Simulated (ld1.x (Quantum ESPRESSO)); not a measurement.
## Building the ultrasoft potential for hafnium (Hf) (PW91, scalar-relativistic).

The input file (ld1.x (Quantum ESPRESSO) 7.5):

```
&input
   title='Hf', zed=72., rel=1, dft='PW91', iswitch=3,
   config='[Xe] 4f14 5d2 6s2 6p0',
   nld=4, rlderiv=2.70, eminld=-7.0, emaxld=5.0, deld=0.02
 /
 &inputp
   pseudotype=3, tm=.true., lloc=-1, rcloc=2.10,
   nlcc=.true., new_core_ps=.true., rcore=1.10,
   which_augfun='PSQ', rmatch_augfun_nc=.true.,
   file_pseudopw='Hf.UPF', file_wfcaegen='ae.wfc', file_wfcncgen='nc.wfc', file_beta='beta', file_chi='chi', file_wfcusgen='us.wfc'
 /
8
5S  1  0   2.00   0.00  1.45  1.65  0.0
6S  2  0   2.00   0.00  1.45  1.65  0.0
5P  2  1   6.00   0.00  1.90  2.50  0.0
6P  3  1   0.00   0.00  1.90  2.50  0.0
5D  3  2   2.00   0.00  1.35  1.80  0.0
5D  3  2   0.00   0.25  1.35  1.80  0.0
4F  4  3  14.00   0.00  0.95  1.25  0.0
4F  4  3   0.00  -0.75  0.95  1.25  0.0
 &test
   configts(1)='4f14 5s2 5p6 5d2 6s2 6p0'
 /
```

Command:

```bash
ld1.x < Hf.in > Hf.out
```

Resulting log (shortened: banner, matrices, multipoles, cross overlaps and the repeated all-electron block are left out):

```
Program LD1 v.7.5
     --------------------------- All-electron run ----------------------------

     Hf
     scalar relativistic calculation

     atomic number is 72.00
     dft =PW91   lsd =0 sic =0 latt =0  beta=0.20 tr2=1.0E-14
     Exchange-correlation= PW91
                           (   1   4   2   2   0   0   0)
     mesh =1271 r(mesh) =  99.31870 a.u. xmin = -7.00 dx = 0.01250
     1 Ry =  13.60569312 eV, c = 137.03599908

     n l     nl                  e(Ry)          e(Ha)          e(eV)
     1 0     1S 1( 2.00)     -4799.0273     -2399.5137    -65294.0933
     2 0     2S 1( 2.00)      -820.7257      -410.3628    -11166.5415
     2 1     2P 1( 6.00)      -720.6241      -360.3121     -9804.5904
     3 0     3S 1( 2.00)      -187.0018       -93.5009     -2544.2885
     3 1     3P 1( 6.00)      -157.1023       -78.5511     -2137.4854
     4 0     4S 1( 2.00)       -37.6708       -18.8354      -512.5376
     4 1     4P 1( 6.00)       -27.8629       -13.9315      -379.0946
     3 2     3D 1(10.00)      -121.7243       -60.8621     -1656.1429
     5 0     5S 1( 2.00)        -4.9296        -2.4648       -67.0706
     5 1     5P 1( 6.00)        -2.6180        -1.3090       -35.6199
     4 2     4D 1(10.00)       -15.1927        -7.5964      -206.7073
     4 3     4F 1(14.00)        -1.2412        -0.6206       -16.8873
     5 2     5D 1( 2.00)        -0.2014        -0.1007        -2.7408
     6 0     6S 1( 2.00)        -0.3789        -0.1894        -5.1547
     6 1     6P 1( 0.00)        -0.1055        -0.0528        -1.4359

     final scf error:  2.6E-15 reached in  38 iterations

     Etot =  -30159.573745 Ry,  -15079.786873 Ha, -410341.905097 eV

     Ekin =   33049.919890 Ry,   16524.959945 Ha,  449667.067763 eV
     Encl =  -74404.896134 Ry,  -37202.448067 Ha,-1012330.183645 eV
     Eh   =   11813.703471 Ry,    5906.851735 Ha,  160733.624071 eV
     Exc  =    -618.300972 Ry,    -309.150486 Ha,   -8412.413285 eV

     normalization and overlap integrals

     s(1S/1S) =  1.000000  <r> =   0.0190  <r2> =    0.0005  r(max) =   0.0120
     s(2S/2S) =  1.000000  <r> =   0.0804  <r2> =    0.0076  r(max) =   0.0679
     s(2P/2P) =  1.000000  <r> =   0.0717  <r2> =    0.0063  r(max) =   0.0556
     s(3S/3S) =  1.000000  <r> =   0.2086  <r2> =    0.0498  r(max) =   0.1917
     s(3P/3P) =  1.000000  <r> =   0.2085  <r2> =    0.0504  r(max) =   0.1893
     s(4S/4S) =  1.000000  <r> =   0.4682  <r2> =    0.2475  r(max) =   0.4375
     s(4P/4P) =  1.000000  <r> =   0.4976  <r2> =    0.2818  r(max) =   0.4599
     s(3D/3D) =  1.000000  <r> =   0.1890  <r2> =    0.0419  r(max) =   0.1550
     s(5S/5S) =  1.000000  <r> =   1.1347  <r2> =    1.4492  r(max) =   1.0109
     s(5P/5P) =  1.000000  <r> =   1.3424  <r2> =    2.0512  r(max) =   1.1599
     s(4D/4D) =  1.000000  <r> =   0.5351  <r2> =    0.3323  r(max) =   0.4716
     s(4F/4F) =  1.000000  <r> =   0.6772  <r2> =    0.5953  r(max) =   0.4542
     s(5D/5D) =  1.000000  <r> =   2.5104  <r2> =    7.9334  r(max) =   1.6876
     s(6S/6S) =  1.000000  <r> =   3.4430  <r2> =   13.5433  r(max) =   2.8888
     s(6P/6P) =  1.000000  <r> =   5.1656  <r2> =   31.1199  r(max) =   4.0484

     ------------------------ End of All-electron run ------------------------

     --------------------- Generating US pseudopotential ---------------------

      Generating local potential from pseudized AE potential:
      Matching radius rcloc =   2.1000

      Local pseudo, rcloc= 2.113 Estimated cut-off energy=     5.60 Ry

      Computing core charge for nlcc:

       r > 1.10 : true rho core
      Core charge pseudized with two Bessel functions
      Integrated core pseudo-charge :   6.90
      Wfc-us  5S rcutus= 1.646  Estimated cut-off energy=    19.80 Ry
      Wfc-us  6S rcutus= 1.646  Estimated cut-off energy=    38.44 Ry
      Wfc-us  5P rcutus= 2.518  Estimated cut-off energy=    13.85 Ry
      Wfc-us  6P rcutus= 2.518  Estimated cut-off energy=    26.01 Ry
      Wfc-us  5D rcutus= 1.819  Estimated cut-off energy=    33.71 Ry
      Wfc-us  5D rcutus= 1.819  Estimated cut-off energy=    34.67 Ry
      Wfc-us  4F rcutus= 1.250  Estimated cut-off energy=   102.84 Ry
      Wfc-us  4F rcutus= 1.250  Estimated cut-off energy=   114.87 Ry

     Q pseudized with Bessel functions
     Expected ecutrho=     612.6108 due to l1=  3   l2=  3

     ------------------- End of pseudopotential generation -------------------

     Computing logarithmic derivative in   2.69690
     Computing logarithmic derivative in   2.69690
     Computing the partial wave expansion
     R is outside the sphere for l=    0 j= 0.00
     R is outside the sphere for l=    0 j= 0.00
     R is outside the sphere for l=    1 j= 0.00
     R is outside the sphere for l=    1 j= 0.00
     R is outside the sphere for l=    2 j= 0.00
     R is outside the sphere for l=    2 j= 0.00
     R is outside the sphere for l=    3 j= 0.00
     R is outside the sphere for l=    3 j= 0.00

     ---------------------- Testing the pseudopotential ----------------------

     Hf
     scalar relativistic calculation

     atomic number is 72.00   valence charge is 26.00
     dft =PW91   lsd =0 sic =0 latt =0  beta=0.20 tr2=1.0E-14
     mesh =1271 r(mesh) =  99.31870 xmin = -7.00 dx = 0.01250

     n l     nl             e AE (Ry)        e PS (Ry)    De AE-PS (Ry)
     4 3     4F   1(14.00)       -1.24119       -1.24138        0.00019
     1 0     5S   1( 2.00)       -4.92960       -4.92967        0.00007
     2 1     5P   1( 6.00)       -2.61801       -2.61809        0.00008
     3 2     5D   1( 2.00)       -0.20144       -0.20151        0.00006
     2 0     6S   1( 2.00)       -0.37887       -0.37879       -0.00008
     3 1     6P   1( 0.00)       -0.10554       -0.10556        0.00002

     eps = 1.9E-15  iter = 25

     Etot =  -30159.573745 Ry,  -15079.786873 Ha, -410341.905097 eV
     Etotps =  -612.364657 Ry,    -306.182329 Ha,   -8331.645606 eV

     Ekin =     105.965510 Ry,      52.982755 Ha,    1441.734206 eV
     Encl =   -1227.317307 Ry,    -613.658654 Ha,  -16698.502646 eV
     Ehrt =     563.476259 Ry,     281.738129 Ha,    7666.485059 eV
     Ecxc =     -75.237728 Ry,     -37.618864 Ha,   -1023.661436 eV
     (Ecc =     -15.332413 Ry,      -7.666206 Ha,    -208.608104 eV)
     Epseu=      20.748609 Ry,      10.374305 Ha,     282.299210 eV

     ---------------------- End of pseudopotential test ----------------------
```

The ghost test of this file was not conclusive. Its overlap operator is not positive definite in a basis up to 400 Ry (lowest eigenvalue s -0.62, p -9.19), so the file is unfit for use: the generalised eigenproblem breaks down once the basis is large enough, and its test numbers describe a broken file.

Generation and configuration tests took about 3.1 s on one core of a shared server CPU.

Transferability test of the new file with ld1.x, input:

```
&input
   title='Hf', zed=72., rel=1, dft='PW91', iswitch=2,
   config='[Xe] 4f14 5d2 6s2 6p0'
 /
 &test
   file_pseudo='Hf.UPF', nconf=8,
   configts(1)='4f14 5s2 5p6 5d2 6s2 6p0',
   configts(2)='4f14 5s2 5p6 5d2 6s1 6p0',
   configts(3)='4f14 5s2 5p6 5d2 6s0 6p0',
   configts(4)='4f14 5s2 5p6 5d1 6s0 6p0',
   configts(5)='4f14 5s2 5p5 5d2 6s2 6p0',
   configts(6)='4f14 5s2 5p6 5d3 6s1 6p0',
   configts(7)='4f13 5s2 5p6 5d2 6s2 6p0',
   configts(8)='4f14 5s2 5p6 5d2 6s0 6p1'
 /
```

```bash
ld1.x < Hf.test.in > Hf.test.out
```

Pseudopotential blocks of its output, shortened (energy terms left out; the distinct warnings before each block abridged to one line each):

```
     ---------------------- Testing the pseudopotential ----------------------

     n l     nl             e AE (Ry)        e PS (Ry)    De AE-PS (Ry)
     4 3     4F   1(14.00)       -1.24119       -1.24138        0.00019
     1 0     5S   1( 2.00)       -4.92960       -4.92967        0.00007
     2 1     5P   1( 6.00)       -2.61801       -2.61809        0.00008
     3 2     5D   1( 2.00)       -0.20144       -0.20151        0.00006
     2 0     6S   1( 2.00)       -0.37887       -0.37879       -0.00008
     3 1     6P   1( 0.00)       -0.10554       -0.10556        0.00002

     eps = 3.7E-15  iter = 69

     Etot =  -30159.573745 Ry,  -15079.786873 Ha, -410341.905100 eV
     Etotps =  -612.364657 Ry,    -306.182328 Ha,   -8331.645600 eV

     ---------------------- End of pseudopotential test ----------------------

          Warning: n=1, l=0 expected 0 nodes, found 1
     Warning: n=2, l=1 expected 0 nodes, found 1
     Warning: n=4, l=3 expected 0 nodes, found 1
     ---------------------- Testing the pseudopotential ----------------------

     n l     nl             e AE (Ry)        e PS (Ry)    De AE-PS (Ry)
     4 3     4F   1(14.00)       -1.75200       -1.41549       -0.33651  !
     1 0     5S   1( 2.00)       -5.44028       -5.50940        0.06912  !
     2 1     5P   1( 6.00)       -3.12950       -3.16225        0.03275  !
     3 2     5D   1( 2.00)       -0.68162       -0.70034        0.01873  !
     2 0     6S   1( 1.00)       -0.81093       -0.81528        0.00435
     3 1     6P   1( 0.00)       -0.47075       -0.44806       -0.02270  !

     eps = 5.0E-15  iter = 27

     Etot =  -30158.983472 Ry,  -15079.491736 Ha, -410333.874022 eV
     Etotps =  -611.325817 Ry,    -305.662908 Ha,   -8317.511458 eV
     dEtot_ae =       0.590273 Ry
     dEtot_ps =       1.038840 Ry,   Delta E=      -0.448567 Ry

     ---------------------- End of pseudopotential test ----------------------
```

The test run then stopped with an error in chargeps: “negative rho”.
